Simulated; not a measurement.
Reaction (atomization): `C=[CH][GeH]1[CH2][CH2]1` → 4 C• + Ge• + 8 H•

Computed with an electronic-structure code on PBE0-D4/def2-TZVP structures; ΔE is electronic, products minus reactants. CCSD(T)/CBS adds triple-zeta CCSD(T) − MP2 to the extrapolated MP2 energy (def2 sets, frozen cores). This one scheme is used for every species, atoms too. DFT in def2-TZVPP. B3LYP here is the variant with VWN-RPA as its local correlation; programs differ in this. No spin–orbit coupling; open shells (•) take unrestricted orbitals. Spin–orbit coupling would lower the free atoms: a little for C; clearly for Ge. For Ge outer-core shells are correlated without core-valence functions, so the limit isn't a true one: a few kJ/mol of doubt a bond, and 10 to 20 or more in all where bonds break to atoms. Scalar relativity is left out up to krypton. Each species was taken in one conformer, which may not be the lowest.

```
             level  ΔE (kcal/mol)  difference from CCSD(T)/CBS
            PBE-D4         1204.1                         22.3
         r2SCAN-D4         1184.4                          2.6
           PBE0-D4         1187.5                          5.7
          B3LYP-D4         1177.4                         -4.4
           ωB97X-V         1181.0                         -0.8
           ωB97M-V         1179.3                         -2.5
            B2PLYP         1167.7                        -14.1
               PBE         1197.8                         16.0
            r2SCAN         1182.8                          1.0
              PBE0         1182.2                          0.4
             B3LYP         1167.2                        -14.6
     HF/def2-TZVPP          868.1                       -313.7
    MP2/def2-TZVPP         1170.4                        -11.4
SCS-MP2/def2-TZVPP         1164.1                        -17.7
   CCSD/def2-TZVPP         1138.6                        -43.2
CCSD(T)/def2-TZVPP         1156.7                        -25.1
     HF/def2-QZVPP          868.5                       -313.3
    MP2/def2-QZVPP         1184.9                          3.1
SCS-MP2/def2-QZVPP         1180.7                         -1.1
      HF/CBS(def2)          868.6                       -313.2
     MP2/CBS(def2)         1195.4                         13.6
    CCSD/CBS(def2)         1163.7                        -18.1
       CCSD(T)/CBS         1181.8                            0
```

Largest T1 diagnostic among the species: 0.011.

The D4 term adds +10.2 kcal/mol with B3LYP and +5.4 kcal/mol with PBE0; it sums over pairs of atoms, weighted by their polarisabilities, and B3LYP, whose exchange is more repulsive, gets the larger term. In def2-TZVPP, CCSD(T) changes the Hartree–Fock value by +288.6 kcal/mol (the triples alone add +18.1 kcal/mol) and MP2 changes it by +302.3 kcal/mol; breaking electron pairs costs correlation energy, which Hartree–Fock lacks. From PBE to PBE0 (25 % exact exchange), in def2-TZVPP and without D4, ΔE moves by −15.6 kcal/mol: exact exchange takes away binding that semilocal exchange gives to molecules.

For atomizations the MP2-based limit and the directly extrapolated one differ by several kJ/mol either way, and by 10 to 25 for some Ge, Se and Sn compounds, so smaller differences from it don't rank the levels.

Wall times of runs on species here (13 atoms): PBE-D4/def2-TZVPP single point, 2.2 s; r2SCAN-D4/def2-TZVPP single point, 2.5 s; B3LYP-D4/def2-TZVPP single point, 2.9 s; MP2/def2-QZVPP single point, 4.5 s; wB97M-V/def2-TZVPP single point, 4.7 s; PBE0-D4/def2-TZVP relaxation, 25 s. They ran on one NVIDIA H100 GPU, with 2 threads of AMD EPYC 7R13. The hosts and some GPUs were shared, and the program was a development build.
